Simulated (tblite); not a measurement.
Compound: C5H14GeN2.
Numbering: `[CH3:1]/[N:2]=[CH:3]\[CH2:4][CH2:5][GeH2:6][NH:7][CH3:8]` (hydrogens: H9, H10, H11 on C1; H12 on C3; H13, H14 on C4; H15, H16 on C5; H17, H18 on Ge6; H19 on N7; H20, H21, H22 on C8)

Computed with GFN2-xTB (tblite), gas phase: L-BFGS steps from a force-field or distance-geometry start until the largest atomic force falls under 0.01 eV/Å.

At the end of the run (lengths in Å): Ge6–H17 1.507, Ge6–N7 1.817, C5–Ge6 1.979, N7–H19 1.011, C8–H21 1.096, Ge6–H18 1.525, C8–H20 1.089, Ge6–N7–C8 122.3°, C3–C4–C5 112.9°, N2–C3–C4 127.9°, C1–N2–C3 121.1°, C1–N2–C3–C4 0°, N2–C3–C4–C5 -175°, C3–C4–C5–Ge6 179°, H19–N7–C8–H20 179°, H19–N7–Ge6–C5 -40°.

Task: These geometries were met on the way; a selection of coordinates is given. Order them by energy above the end point, lowest first.
A. Ge6–H17 1.537, Ge6–N7 1.840, C5–Ge6 1.951, N7–H19 1.008, C8–H21 1.083, Ge6–H18 1.521, C8–H20 1.106, Ge6–N7–C8 112.7°, C3–C4–C5 108.1°, N2–C3–C4 126.7°, C1–N2–C3 119.9°, C1–N2–C3–C4 1°, N2–C3–C4–C5 -152°, C3–C4–C5–Ge6 178°, H19–N7–C8–H20 111°, H19–N7–Ge6–C5 12°
B. Ge6–H17 1.500, Ge6–N7 1.810, C5–Ge6 1.978, N7–H19 1.011, C8–H21 1.096, Ge6–H18 1.523, C8–H20 1.090, Ge6–N7–C8 129.6°, C3–C4–C5 112.6°, N2–C3–C4 129.0°, C1–N2–C3 122.2°, C1–N2–C3–C4 2°, N2–C3–C4–C5 -153°, C3–C4–C5–Ge6 174°, H19–N7–C8–H20 160°, H19–N7–Ge6–C5 -38°
C. Ge6–H17 1.515, Ge6–N7 1.820, C5–Ge6 1.959, N7–H19 1.011, C8–H21 1.097, Ge6–H18 1.503, C8–H20 1.097, Ge6–N7–C8 117.9°, C3–C4–C5 109.1°, N2–C3–C4 128.4°, C1–N2–C3 120.0°, C1–N2–C3–C4 -3°, N2–C3–C4–C5 -148°, C3–C4–C5–Ge6 175°, H19–N7–C8–H20 117°, H19–N7–Ge6–C5 5°
D. Ge6–H17 1.572, Ge6–N7 1.861, C5–Ge6 1.943, N7–H19 1.044, C8–H21 1.126, Ge6–H18 1.530, C8–H20 1.110, Ge6–N7–C8 111.6°, C3–C4–C5 105.7°, N2–C3–C4 122.4°, C1–N2–C3 123.7°, C1–N2–C3–C4 0°, N2–C3–C4–C5 -153°, C3–C4–C5–Ge6 180°, H19–N7–C8–H20 108°, H19–N7–Ge6–C5 12°
E. Ge6–H17 1.516, Ge6–N7 1.809, C5–Ge6 1.986, N7–H19 1.006, C8–H21 1.094, Ge6–H18 1.519, C8–H20 1.090, Ge6–N7–C8 126.2°, C3–C4–C5 111.8°, N2–C3–C4 128.1°, C1–N2–C3 122.1°, C1–N2–C3–C4 0°, N2–C3–C4–C5 -150°, C3–C4–C5–Ge6 173°, H19–N7–C8–H20 133°, H19–N7–Ge6–C5 -9°

Result: B (0.078 eV), E (0.134 eV), C (0.221 eV), A (0.375 eV), D (0.613 eV).

```json
{"step": "28", "E above end (eV)": "0.078", "rms distance from the end, all atoms (Å)": "0.312", "largest force (eV/Å)": "0.222", "rms shift of all bonds from the end (Å)": "0.003"}
{"step": "18", "E above end (eV)": "0.134", "rms distance from the end, all atoms (Å)": "0.341", "largest force (eV/Å)": "0.156", "rms shift of all bonds from the end (Å)": "0.004"}
{"step": "8", "E above end (eV)": "0.221", "rms distance from the end, all atoms (Å)": "0.376", "largest force (eV/Å)": "0.266", "rms shift of all bonds from the end (Å)": "0.007"}
{"step": "2", "E above end (eV)": "0.375", "rms distance from the end, all atoms (Å)": "0.395", "largest force (eV/Å)": "0.627", "rms shift of all bonds from the end (Å)": "0.014"}
{"step": "0", "E above end (eV)": "0.613", "rms distance from the end, all atoms (Å)": "0.401", "largest force (eV/Å)": "1.789", "rms shift of all bonds from the end (Å)": "0.024"}
```

Rows stand in the order of the answer.

Time and hardware: the GFN2-xTB geometry optimisation behind this (22 atoms in its input) took 1.2 s on one thread of Arm Neoverse V1, with a peak memory of 0.18 GiB. The host was shared, so the time is rough.
